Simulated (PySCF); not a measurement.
# Computed vibrations of [Pb(NC)2]2+

[Pb(NC)2]2+ (singlet). PySCF 2.14.0, RKS PBE0, Pb def2-SVP with ECP60, N def2-SVP, C def2-SVP; non-relativistic Hamiltonian with scalar-relativistic core potentials where named; density fitting; no spin-orbit coupling. Central differences of gradients.

```xyz
5

Pb    0.0000    0.0000   -0.3249
N     1.9584    0.0000    0.9622
C     2.8799    0.0000    1.6923
N    -1.9584    0.0000    0.9622
C    -2.8799    0.0000    1.6923
```

Run from Python with OMP_NUM_THREADS=2. Where DIIS fails, smearing, a level shift and second-order steps follow.
It took 63 s on 2 threads of Arm Neoverse N1, on a shared host.

What are the harmonic wavenumbers and infrared intensities?

Modes are labelled in C2v; negative numbers are unstable modes, those under 60 cm⁻¹ near the noise; a finer grid moves soft modes by up to 10 cm⁻¹.
```
cm⁻¹  km/mol  symmetry
  35     4.2        a1
 196    21.8        b2
 198     0.0        a2
 216    42.8        b1
 221    15.5        a1
 235     7.2        a1
 245    21.2        b2
2112     4.6        a1
2139    19.0        b2
```

Is this a minimum?

Yes, within the noise of the softest modes. Ideal gas at 298.15 K and 1 bar: S = 362.5 J/(mol K), Cp = 87.1 J/(mol K), H − H(0 K) = 20.6 kJ/mol (rigid rotor, harmonic modes, spin degeneracy alone; the modes under 60 cm⁻¹ make these uncertain).
